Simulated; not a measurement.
Input for the program:
Input:
```yaml
crystal:
  periodic: [false, false, false]
  atoms:
    - {symbol: Sb, position_ang: [-0.00000000, -0.00000000, -1.34486088]}
    - {symbol: Sb, position_ang: [0.00000000, 0.00000000, 1.34486088]}
basis:
  gaussian:
    orbitals: STO-3G
hamiltonian:
  xc: {name: BHLYP}
total_charge: 1
magnetization: {spin_polarized: true, initial_magnetization: 1}
accuracy: high
```

Q: What does this run give for the <S^2>, number of basis functions, total energy?

A: 
| Quantity | Result |
|---|---|
| <S^2> | 1.214 |
| number of basis functions | 54 |
| total energy | -12507.0102 Eh |

The state is a broken-symmetry solution with strong spin contamination: a pure doublet has <S^2> = 0.75. A solution near that value also exists here, but it is a saddle point and lies higher in energy. The total energy is non-relativistic and in a minimal basis, so it is no realistic energy for so heavy an element.

Q: Roughly what does it cost on one core?

A: about 11 core-seconds (a rough figure).
